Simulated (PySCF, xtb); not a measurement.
B(H)3(SMe2) cation (C2H9BS), SMILES B.CSC (of its parts, which are bonded in the computed structure), charge +1, multiplicity 2.

Geometry: B3LYP-D3(BJ)/def2-SVP. The spin state was assumed, not searched. The isomer is the one that the SMILES or the coordinates give; other isomers of the formula were not compared.

Computed with IEF-PCM-PBE0/def2-SVP (PySCF 2.14.0).

The values are the electrostatic part of the solvation free energy, E(continuum) − E(gas) at the gas-phase geometry, in a cavity of scaled van der Waals radii (PySCF's table); cavitation and dispersion terms are not included.

Computed values in water (ε = 78.36), tetrahydrofuran (ε = 7.43), n-hexane (ε = 1.88):
| solvent | ε | ΔG(elec) (kcal/mol) |
|---|---|---|
| water | 78.36 | -57.2 |
| tetrahydrofuran | 7.43 | -49.9 |
| n-hexane | 1.88 | -26.8 |

For comparison, GFN2-xTB/ALPB(water) (xtb, at the GFN2-xTB geometry, all terms of that model) gives -53.9 kcal/mol.
